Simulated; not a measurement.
Caution: the highest occupied level lies above zero: the isolated polyanion is unbound against loss of an electron, or held by its Coulomb barrier alone, so the level follows the basis.  The geometry has D6h symmetry (within 0.05 Å) and had no frequency check at the DFT level, so a distortion to lower symmetry isn't ruled out.

B3LYP has the VWN-RPA correlation part, as in Gaussian. 

Z-matrix (Å, degrees):
```
Cl
Si 1 3.2362
H 2 1.5323 1 85.40
H 2 1.5327 3 101.28 1 179.96
Si 2 2.3349 3 108.51 4 114.04
H 5 1.5325 2 108.50 3 -109.25
H 5 1.5325 6 101.28 2 -114.05
Si 2 2.3349 3 108.50 4 -114.04
H 8 1.5324 2 108.49 3 0.01
H 8 1.5327 9 101.28 2 -114.06
Si 5 2.3349 6 108.48 7 -114.06
H 11 1.5324 5 108.50 6 0.01
H 11 1.5327 12 101.28 5 -114.05
Si 8 2.3349 9 108.51 10 -114.04
H 14 1.5324 8 108.51 9 109.27
H 14 1.5326 15 101.28 8 114.04
Si 11 2.3350 12 108.50 13 -114.04
H 17 1.5325 11 108.48 12 0.09
H 17 1.5326 18 101.28 11 -114.06
Cl 11 3.2371 12 85.41 13 -179.97
```
Charge -2, spin multiplicity 1.

Q: Estimate the total energy, vertical detachment energy (Delta-SCF) and HOMO that B3LYP-D3(BJ)/def2-SVPD // PBE-D3(BJ)/def2-SVP returns for this input.

A: 
```json
{
  "total_energy": "-2664.0983 Ha",
  "vertical detachment energy (Delta-SCF)": "1.13 eV",
  "HOMO": "0.44 eV"
}
```
